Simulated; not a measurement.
C4H12BN2, charge +1, singlet, geometry from GFN2-xTB (a state made from the parent by changing its charge); R2SCAN/STO-3G.

The program was given this input:
Input:
```yaml
crystal:
  periodic: [false, false, false]
  atoms:
    - {symbol: C, position_ang: [2.01675886, 0.23151168, 1.38294083]}
    - {symbol: N, position_ang: [1.32234324, -0.02205322, 0.12666687]}
    - {symbol: C, position_ang: [2.23379594, -0.30239981, -0.97578143]}
    - {symbol: B, position_ang: [0.00000000, 0.00000000, -0.00000000]}
    - {symbol: N, position_ang: [-1.32234324, 0.02205322, -0.12666687]}
    - {symbol: C, position_ang: [-2.08024947, 1.21961586, -0.46748114]}
    - {symbol: C, position_ang: [-2.17030533, -1.14872773, 0.06032174]}
    - {symbol: H, position_ang: [2.68147743, 1.08821617, 1.26584784]}
    - {symbol: H, position_ang: [1.30842488, 0.43639747, 2.18144032]}
    - {symbol: H, position_ang: [2.61577666, -0.63962242, 1.65090944]}
    - {symbol: H, position_ang: [1.68350291, -0.48629500, -1.89484443]}
    - {symbol: H, position_ang: [2.90123465, 0.54761311, -1.12243654]}
    - {symbol: H, position_ang: [2.83553388, -1.18022548, -0.73737493]}
    - {symbol: H, position_ang: [-2.63374307, 1.05025871, -1.39185504]}
    - {symbol: H, position_ang: [-1.41814776, 2.07140480, -0.59936580]}
    - {symbol: H, position_ang: [-2.79208370, 1.43977688, 0.32896425]}
    - {symbol: H, position_ang: [-1.57378004, -2.02150728, 0.31276991]}
    - {symbol: H, position_ang: [-2.72492761, -1.34776757, -0.85743715]}
    - {symbol: H, position_ang: [-2.88326824, -0.95824940, 0.86338214]}
basis:
  gaussian:
    orbitals: STO-3G
hamiltonian:
  xc: r2scan
total_charge: 1
accuracy: high
```

**Question.** Predict the main parts of the log of this run.

**Answer.** 
```
Functional definition: r2SCAN
1055 factors; integrals over basis functions are off by at most 3.7e-9 eV
mean field evaluation 1: about -7892.9700 eV, gradient 1.7e1 eV
mean field evaluation 2: about -7890.8458 eV, gradient 3.3e1 eV
mean field evaluation 4: about -7893.7888 eV, gradient 3.5e-1 eV
mean field evaluation 8: about -7893.5931 eV, gradient 4.9e-3 eV
mean field evaluation 16: about -7893.5931 eV, gradient 1.0e-7 eV
mean field -7893.59307435 eV, -290.0841950127 hartree, gradient 9.6e-8 eV, S^2 0.000000; 0 other end points of the search recorded, 0 dependent functions left out
reference -7893.59307505 eV, -290.0841950385 hartree; 27, 27 occupied and 20, 20 virtual orbitals, 1055 factors
Total energy: -7893.59307505 eV, -290.0841950385 hartree
```
